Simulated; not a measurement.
`CO[SiH2]S[SiH3]`. Total charge 0; spin multiplicity 1.

Cartesian coordinates in Å:
```
C 1.0580 -1.4997 1.0013
O -0.3456 -1.5176 1.1389
Si -1.3330 -0.3501 0.5658
S -1.1575 -0.0892 -1.5496
Si 0.0794 1.6525 -1.5227
H 1.3510 -1.5345 -0.0528
H 1.4933 -0.6038 1.4585
H 1.4586 -2.3792 1.5069
H -1.0150 0.9616 1.1962
H -2.7052 -0.8005 0.8727
H 0.4881 1.8931 -2.9281
H 1.2859 1.4364 -0.6827
H -0.6580 2.8312 -1.0043
```

Task: List the harmonic frequencies (cm⁻¹, unscaled) at PBE0-D4/def2-TZVP. (Best estimate.)

Result: The calculation gave: 46, 82, 110, 118, 137, 183, 295, 493, 513, 587, 629, 665, 757, 788, 877, 928, 936, 941, 953, 1153, 1182, 1215, 1479, 1493, 1498, 2195, 2223, 2235, 2246, 2274, 3020, 3086, 3130.

Task: Is this a minimum?

Result: Yes, all 33 modes are real.

Task: Give the ideal-gas thermochemistry at 298.15 K and 1 bar (rigid rotor, harmonic oscillator; point group C1, symmetry number 1).

Result: Zero-point energy 230.1 kJ/mol; H(298) − E = 256.0 kJ/mol; entropy 394.3 J/(mol·K), of which translation 169.0, rotation 118.2, vibration 107.1; G(298) − E = 138.4 kJ/mol. Modes under 100 cm⁻¹ are hindered rotations or soft bends, so the harmonic entropy is rough.

Task: Rotational constants (cm⁻¹)?

Result: 0.1252, 0.04825, 0.04164.

Wall times of runs on this molecule (13 atoms): PBE0-D4/def2-TZVP relaxation, 46 s; PBE0-D4/def2-TZVP vibrational analysis, 3.7 min. They ran on 4 threads (processor not recorded). The program was a development build.
